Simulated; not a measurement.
Reaction (homolysis of the In–N bond): `O=C=[N][InH2]` → `[InH2]`• + `[N]=C=O`•

Isolated molecules relaxed with PBE0-D4/def2-TZVP; ΔE leaves out vibrations. CCSD(T)/CBS adds triple-zeta CCSD(T) − MP2 to the extrapolated MP2 energy (def2 sets, frozen cores). This one scheme is used for every species. DFT in def2-TZVPP. HSE06 is defined as in plane-wave codes. No spin–orbit coupling; open shells (•) take unrestricted orbitals. Elements past krypton have def2 core potentials. For In outer-core shells are correlated without core-valence functions, which leaves a few kJ/mol of doubt a bond.

`O=C=[N][InH2]`:

```xyz
6

O     1.833   -2.127   -0.578
C     1.296   -1.100   -0.412
N     0.799   -0.018   -0.259
In   -0.949    0.888    0.301
H    -0.804    2.581    0.240
H    -2.175   -0.224    0.709
```

`[InH2]`•:

```xyz
3

In    0.405    0.222   -0.353
H     0.147   -1.516   -0.309
H    -0.552    1.294    0.662
```

`[N]=C=O`•:

Cartesian coordinates in Å:
```
N -0.818 0.785 -0.409
C 0.012 -0.011 0.006
O 0.806 -0.774 0.403
```

```json
{"level": "LDA (SPW92)", "ΔE (kJ/mol)": "456.6", "difference from CCSD(T)/CBS": "31.1"}
{"level": "PBE-D4", "ΔE (kJ/mol)": "394.5", "difference from CCSD(T)/CBS": "-31.0"}
{"level": "revPBE-D4", "ΔE (kJ/mol)": "377.7", "difference from CCSD(T)/CBS": "-47.8"}
{"level": "BLYP-D4", "ΔE (kJ/mol)": "375.5", "difference from CCSD(T)/CBS": "-50.0"}
{"level": "r2SCAN-D4", "ΔE (kJ/mol)": "391.2", "difference from CCSD(T)/CBS": "-34.3"}
{"level": "B97M-V", "ΔE (kJ/mol)": "397.1", "difference from CCSD(T)/CBS": "-28.4"}
{"level": "PBE0-D4", "ΔE (kJ/mol)": "399.5", "difference from CCSD(T)/CBS": "-26.0"}
{"level": "r2SCANh-D4", "ΔE (kJ/mol)": "391.5", "difference from CCSD(T)/CBS": "-34.0"}
{"level": "HSE06-D4", "ΔE (kJ/mol)": "399.4", "difference from CCSD(T)/CBS": "-26.1"}
{"level": "BHLYP-D4", "ΔE (kJ/mol)": "390.5", "difference from CCSD(T)/CBS": "-35.0"}
{"level": "CAM-B3LYP-D4", "ΔE (kJ/mol)": "401.3", "difference from CCSD(T)/CBS": "-24.2"}
{"level": "ωB97X-V", "ΔE (kJ/mol)": "411.9", "difference from CCSD(T)/CBS": "-13.6"}
{"level": "ωB97M-V", "ΔE (kJ/mol)": "406.2", "difference from CCSD(T)/CBS": "-19.3"}
{"level": "B2PLYP", "ΔE (kJ/mol)": "403.4", "difference from CCSD(T)/CBS": "-22.1"}
{"level": "PBE-QIDH", "ΔE (kJ/mol)": "423.0", "difference from CCSD(T)/CBS": "-2.5"}
{"level": "PBE", "ΔE (kJ/mol)": "389.3", "difference from CCSD(T)/CBS": "-36.2"}
{"level": "revPBE", "ΔE (kJ/mol)": "365.8", "difference from CCSD(T)/CBS": "-59.7"}
{"level": "r2SCAN", "ΔE (kJ/mol)": "389.9", "difference from CCSD(T)/CBS": "-35.6"}
{"level": "PBE0", "ΔE (kJ/mol)": "395.0", "difference from CCSD(T)/CBS": "-30.5"}
{"level": "r2SCANh", "ΔE (kJ/mol)": "390.1", "difference from CCSD(T)/CBS": "-35.4"}
{"level": "r2SCAN0", "ΔE (kJ/mol)": "390.3", "difference from CCSD(T)/CBS": "-35.2"}
{"level": "HSE06", "ΔE (kJ/mol)": "395.1", "difference from CCSD(T)/CBS": "-30.4"}
{"level": "BHLYP", "ΔE (kJ/mol)": "382.8", "difference from CCSD(T)/CBS": "-42.7"}
{"level": "CAM-B3LYP", "ΔE (kJ/mol)": "396.5", "difference from CCSD(T)/CBS": "-29.0"}
{"level": "LC-ωPBE", "ΔE (kJ/mol)": "409.1", "difference from CCSD(T)/CBS": "-16.4"}
{"level": "RPA@PBE/def2-TZVPP", "ΔE (kJ/mol)": "373.6", "difference from CCSD(T)/CBS": "-51.9"}
{"level": "HF/def2-SVP", "ΔE (kJ/mol)": "307.8", "difference from CCSD(T)/CBS": "-117.7"}
{"level": "MP2/def2-SVP", "ΔE (kJ/mol)": "443.9", "difference from CCSD(T)/CBS": "18.4"}
{"level": "CCSD(T)/def2-SVP", "ΔE (kJ/mol)": "388.5", "difference from CCSD(T)/CBS": "-37.0"}
{"level": "HF/def2-TZVPP", "ΔE (kJ/mol)": "305.2", "difference from CCSD(T)/CBS": "-120.3"}
{"level": "MP2/def2-TZVPP", "ΔE (kJ/mol)": "463.1", "difference from CCSD(T)/CBS": "37.6"}
{"level": "SCS-MP2/def2-TZVPP", "ΔE (kJ/mol)": "450.1", "difference from CCSD(T)/CBS": "24.6"}
{"level": "CCSD/def2-TZVPP", "ΔE (kJ/mol)": "395.7", "difference from CCSD(T)/CBS": "-29.8"}
{"level": "CCSD(T)/def2-TZVPP", "ΔE (kJ/mol)": "406.2", "difference from CCSD(T)/CBS": "-19.3"}
{"level": "HF/def2-QZVPP", "ΔE (kJ/mol)": "306.6", "difference from CCSD(T)/CBS": "-118.9"}
{"level": "MP2/def2-QZVPP", "ΔE (kJ/mol)": "474.6", "difference from CCSD(T)/CBS": "49.1"}
{"level": "SCS-MP2/def2-QZVPP", "ΔE (kJ/mol)": "462.1", "difference from CCSD(T)/CBS": "36.6"}
{"level": "HF/CBS(def2)", "ΔE (kJ/mol)": "306.8", "difference from CCSD(T)/CBS": "-118.7"}
{"level": "MP2/CBS(def2)", "ΔE (kJ/mol)": "482.4", "difference from CCSD(T)/CBS": "56.9"}
{"level": "CCSD/CBS(def2)", "ΔE (kJ/mol)": "415.0", "difference from CCSD(T)/CBS": "-10.5"}
{"level": "CCSD(T)/CBS", "ΔE (kJ/mol)": "425.5", "difference from CCSD(T)/CBS": "0"}
```

Largest T1 diagnostic among the species: 0.026.

From PBE to PBE0 (25 % exact exchange), in def2-TZVPP and without D4, ΔE moves by +5.7 kJ/mol. In def2-TZVPP, CCSD(T) changes the Hartree–Fock value by +101.0 kJ/mol (the triples alone add +10.5 kJ/mol) and MP2 changes it by +157.9 kJ/mol; breaking electron pairs costs correlation energy, which Hartree–Fock lacks.

CCSD(T)/CBS has its own doubt, a few kJ/mol and more with outer-core shells, so smaller differences from it don't rank the levels.

Wall-clock times of runs on species here (3 to 6 atoms): LC-wPBE/def2-TZVPP single point, 0.85 s on 4 threads; BLYP-D4/def2-TZVPP single point (3 runs), 0.65 to 3 s each on 2 to 4 threads; B3LYP-D4/def2-TZVPP single point (3 runs), 1.1 to 12 s each on 2 to 4 threads; wB97X-V/def2-TZVPP single point (3 runs), 1.9 to 10 s each on 2 to 4 threads; MP2/def2-QZVPP single point, 3.8 s on 4 threads; PBE0-D4/def2-TZVP relaxation (3 runs), 5.5 to 27 s each on 2 to 4 threads. The processor was Intel Xeon 6975P-C (where recorded). Some hosts were shared, and the program was a development build.
